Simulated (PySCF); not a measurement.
Spectroscopy problems

All values are calculated (PySCF 2.14.0 with density-fitted response routines): coordinates at the GFN2-xTB level, PBE0/pcSseg-1 with gauge-including orbitals. One averaged value for each set of equivalent atoms, isolated molecule, one computed conformer, non-relativistic Hamiltonian.

Referencing at the same level of theory: 1H (31.72 ppm), 13C (186.93 ppm) against TMS. Splittings of carbon signals by F and P are missing where no couplings were computed. Where no couplings were computed, multiplicities follow the n + 1 count of equivalent neighbours, and m marks all less simple cases (inequivalent or close neighbours, rings, F or P nearby). Shifts are as computed. Against solution values, carbons near 30 ppm lie about +3 ppm off and those near 130 ppm about +5 ppm. Of 1211 compounds with measured shifts, 218 miss one by over three times the rms of a fit or turn the order of signals round; such compounds aren't used in these exercises.

**Question.** C6H8OSi. 1H NMR (400 MHz, computed): δ 6.17 (m, 1H), 6.12 (m, 1H), 4.89 (s, 3H), 4.10 (m, 2H), 1.36 (m, 1H). 13C{1H} NMR (computed): δ 140.9 (CH), 138.3 (CH), 75.6 (C), 56.8 (CH), 28.1 (CH). What is it?

**Answer.** SMILES [SiH3]O[C@@]12C=C[C@H]3[C@@H]1[C@H]32. Rings plus π bonds: 4 (3 rings in the answer). 5 carbon signals for 6 carbons: some carbons are equivalent by symmetry or fast rotation. Carbon types of the structure: 1 × C, 5 × CH, leaving 3 H on heteroatoms. δC 140.9, 138.3: alkene CH; as expected for a trigonal carbon in a double bond. δC 75.6, 56.8, 28.1: three-membered-ring carbon. δH 6.17, 6.12: hydrogen on an alkene CH; attached to an sp2 carbon and in the plane of the double bond. δH 4.10, 1.36: hydrogen on a three-membered-ring carbon.

The data come from this structure; uniqueness wasn't tested.

**Question.** C9H9N3. 1H NMR (300 MHz, computed): δ 8.67 (d, 2H), 7.74 (m, 2H), 7.61 (s, 1H), 7.51 (t, 1H), 2.61 (s, 3H). 13C{1H} NMR (computed): δ 150.3, 143.7, 139.7, 134.5, 132.3, 123.4, 13.3. What is it?

**Answer.** SMILES Cc1cnn(-c2ccccc2)n1. Rings plus π bonds: 7 (2 rings in the answer). 7 carbon signals for 9 carbons: some carbons are equivalent by symmetry or fast rotation. Carbon types of the structure: 2 × C, 6 × CH, 1 × CH3, which accounts for all hydrogens. δC 150.3: substituted aromatic carbon next to a ring nitrogen. δC 143.7: aromatic carbon bearing nitrogen; the electronegative substituent deshields the carbon that carries it. δC 134.5, 132.3, 123.4: aromatic CH. δH 8.67, 7.74, 7.51: hydrogen on an aromatic CH; the ring current deshields protons in the ring plane.

The shifts were computed for this structure.

**Question.** C7H4FNO. 1H NMR (400 MHz, computed): δ 8.63 (m, 1H), 6.65 (br s, 1H), 6.23 (br s, 1H), 2.75 (s, 1H). 13C{1H} NMR (computed): δ 180.6, 167.4, 133.8, 122.6, 116.0, 87.9, 85.8. Identify the compound.

**Answer.** `C#CC(=C)c1conc1F`. Rings plus π bonds: 6 (1 ring in the answer). 7 carbon signals for 7 carbons: no two carbons are equivalent. Carbon types of the structure: 4 × C, 2 × CH, 1 × CH2, which accounts for all hydrogens. δC 122.6: fully substituted alkene carbon; an sp2 carbon of a C=C bond. δC 87.9: terminal alkyne carbon; the triple bond shields along its axis, which puts it between sp3 and sp2 carbons. δC 85.8: alkyne carbon; the triple bond shields along its axis, which puts it between sp3 and sp2 carbons. δH 8.63: hydrogen on an aromatic CH next to the ring oxygen; the ring current deshields protons in the ring plane.

The shifts were computed for this structure.

Run times: 3 timed runs behind this (PBE0/pcSseg-1 NMR shielding; inputs of 14 to 21 atoms) needed 49 s to 2.3 min of wall time each, on one thread of Arm Neoverse N1 (where recorded). Some hosts were shared, so the times are rough.
